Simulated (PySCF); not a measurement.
Electron correlation in Po⁺ (polonium, charge +1)

[Xe] 4f14 5d10 6s2 6p3, high-spin 4S determinant. Calculation: PySCF 2.14, in def2-SVP with the def2 core potential (60 electrons); scalar relativity through the core potential. Frozen: 5s2 5p6 5d10; 5 electrons correlated.

MP2 pair energies summed by pair of shells (mhartree):

```
 pair  energy  share (%)
6s-6p  -23.50       65.1
6p-6p   -8.65       24.0
6s-6s   -3.93       10.9
```

Total MP2 correlation energy: -36.08 mhartree.

Same-spin part -10.45 and opposite-spin part -25.62 mhartree; SCS-MP2 scales them by 1/3 and 6/5 to -34.23 mhartree.

| level | correlation energy (mhartree) |
| --- | --- |
| CCSD | -45.56 |
| (T) | -0.34 |
| CCSD(T) | -45.90 |

Diagnostics: T1 = 0.0043, D1 = 0.0078, largest double amplitude 0.050.

Is a single reference adequate?

Yes, within this model without spin-orbit coupling: T1 lies below 0.03 and no double amplitude reaches 0.07.

Spin-orbit coupling is strong in this species, so the high-spin LS determinant is a model state.

Run times: of two timed runs behind this, the shorter took 0.01 s of wall time and the longer 0.16 s, on one thread of Arm Neoverse N1. The hosts were shared, so the times are rough. Work shared with other runs, such as the integrals, isn't counted.
